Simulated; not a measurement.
Geometry (Å), basis def2-TZVPD:
```xyz
4

Ga    -0.17236    -0.10141     0.00281
F     -1.61890    -0.95254     0.02641
F      0.63186     1.44431    -0.48414
F      1.58070    -0.14245     0.44804
```

Output of a run of the program:

```
WARN dft: RAYON_NUM_THREADS=1 ignored (pool sized by the plan → 1); use --threads N
Functional definition: B3LYP
integrals: 0.09 GiB planned
1010 factors; their error is unknown
mean field: 1.12 GiB planned
mean field evaluation 1: about -60509.6366 eV, gradient 7.0e1 eV
mean field evaluation 2: about -60437.2872 eV, gradient 1.6e2 eV
mean field evaluation 4: about -60522.7196 eV, gradient 1.2e1 eV
mean field evaluation 8: about -60523.0720 eV, gradient 1.6e-1 eV
mean field evaluation 16: about -60523.2204 eV, gradient 5.8e-4 eV
mean field -60523.22037525 eV, -2224.1873246783 hartree, gradient 5.2e-5 eV, S^2 0.757268; 1 other end points of the search recorded, 0 dependent functions left out
the calculation of the forces begins
reference -60523.22061716 eV, -2224.1873335681 hartree; 29, 28 occupied and 145, 146 virtual orbitals, 1010 factors
Total energy: -60523.22061716 eV, -2224.1873335681 hartree
Atom 0 at    -0.172355    -0.101412     0.002812 Å, force    -0.020900    -0.012298     0.000341 eV/Å
Atom 1 at    -1.618896    -0.952542     0.026415 Å, force     0.002578     0.001517    -0.000042 eV/Å
Atom 2 at     0.631860     1.444305    -0.484143 Å, force     0.009088     0.005514    -0.000222 eV/Å
Atom 3 at     1.580704    -0.142454     0.448042 Å, force     0.009235     0.005267    -0.000077 eV/Å
Dipole moment:     0.019491     0.011468    -0.000318 e Å
```

**Question.** Write an input that produces this run.

**Answer.** One answer among several that fit: 
Input:
```yaml
crystal:
  periodic: [false, false, false]
  atoms:
    - {symbol: Ga, position_ang: [-0.17235545, -0.10141226, 0.00281224]}
    - {symbol: F, position_ang: [-1.61889575, -0.95254242, 0.02641472]}
    - {symbol: F, position_ang: [0.63186035, 1.44430545, -0.48414334]}
    - {symbol: F, position_ang: [1.58070417, -0.14245412, 0.44804202]}
basis:
  gaussian:
    orbitals: def2-TZVPD
hamiltonian:
  xc: {name: B3LYP}
total_charge: 1
magnetization: {spin_polarized: true, initial_magnetization: 1}
output: {forces: true}
```
